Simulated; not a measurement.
`C#C[SiH2][AlH][SiH3]`. The species carries charge 0 and has multiplicity 1.

Z-matrix (Å, degrees):
```
Al
Si 1 2.442
C 1 2.260 2 112.0
C 1 2.294 2 101.6 3 31.1
Si 1 2.466 2 113.4 3 -49.7
H 1 1.585 2 129.3 3 150.2
H 2 1.492 1 110.2 3 25.3
H 2 1.492 1 112.3 3 144.9
H 2 1.493 1 112.9 3 -94.2
H 4 1.070 1 125.9 2 66.9
H 5 1.483 1 124.0 2 -167.1
H 5 1.483 1 124.2 2 4.5
```

**Question.** List the harmonic frequencies (cm⁻¹, unscaled) at PBE0-D4/def2-TZVP. (Estimate.)

**Answer.** The calculation gave: 71, 79, 97, 208, 242, 327, 371, 410, 445, 452, 467, 482, 574, 588, 656, 670, 721, 741, 863, 933, 937, 942, 1916, 1965, 2187, 2195, 2200, 2233, 2250, 3406.

**Question.** Is this a minimum?

**Answer.** Yes, all 30 modes are real.

**Question.** Give the ideal-gas thermochemistry at 298.15 K and 1 bar (rigid rotor, harmonic oscillator; point group C1, symmetry number 1).

**Answer.** Zero-point energy 177.2 kJ/mol; H(298) − E = 203.9 kJ/mol; entropy 388.3 J/(mol·K), of which translation 167.9, rotation 118.0, vibration 102.4; G(298) − E = 88.2 kJ/mol. Modes under 100 cm⁻¹ are hindered rotations or soft bends, so the harmonic entropy is rough.

Wall times of runs on this molecule (12 atoms): PBE0-D4/def2-TZVP vibrational analysis, 2 min; PBE0-D4/def2-TZVP relaxation, 3.1 min. They ran on 4 threads (processor not recorded). The program was a development build.
